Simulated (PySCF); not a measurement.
Input for PySCF:
```python
from pyscf import gto, scf, dft, solvent

mol = gto.M(
    atom='''
S    -0.00035523   -0.00209154    0.10204772
H    -0.03705710    0.97315096   -0.79691824
H     0.04274080   -0.93968637   -0.83584535
''',
    basis='def2-svpd',
    verbose=3,
)

mf = dft.RKS(mol)
mf.xc = 'b3lyp'
mf = mf.PCM()
mf.with_solvent.method = 'IEF-PCM'
mf.with_solvent.eps = 35.688
mf.with_solvent.lebedev_order = 41
mf.kernel()
mf.analyze()
```

### Question
What does this run give for the total energy, dipole moment?

### Answer

| Property | Value |
|---|---|
| total energy | -399.2956 Eh |
| dipole moment | 1.43 D |
